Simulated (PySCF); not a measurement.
No⁸⁰⁺: ionisation energy

No⁸⁰⁺ [Ar] 3d4 (5D) → No⁸¹⁺ [Ar] 3d3 (4F), as a difference of total energies. Computed with PySCF 2.14 in an even-tempered Gaussian basis (16 s from 30 bohr⁻², ratio 2.5; 13 p from 38 bohr⁻², ratio 2.5; 7 d from 38 bohr⁻², ratio 2.5; 4 f from 140 bohr⁻², ratio 2.7; 3 g from 210 bohr⁻², ratio 2.7), with scalar relativity by spin-free X2C-1e. Correlated levels: outer shells: [Ne] frozen; virtual orbitals above 40 to 60 times the deepest correlated orbital energy dropped. The calculations carry no spin-orbit coupling.

```
                method  ionisation energy (eV)
                   UHF                 11031.4
                   LDA                 11027.7
                   PBE                 11026.7
                  PBE0                 11028.4
                r2SCAN                 11026.9
                  TPSS                 11024.4
                 B3LYP                 11028.4
    MP2 (outer shells)                 11031.9
SCS-MP2 (outer shells)                 11031.3
```

Spin-orbit coupling is strong in these open shells (close to jj coupling). The scalar numbers leave it out and a first-order estimate fails, so it can dominate the gap to the real levels.

Breit and QED terms and the two-electron picture change are absent.

For comparison: 11200 ± 150 eV (theoretical estimate listed by NIST; NIST Atomic Spectra Database, ionization energies).
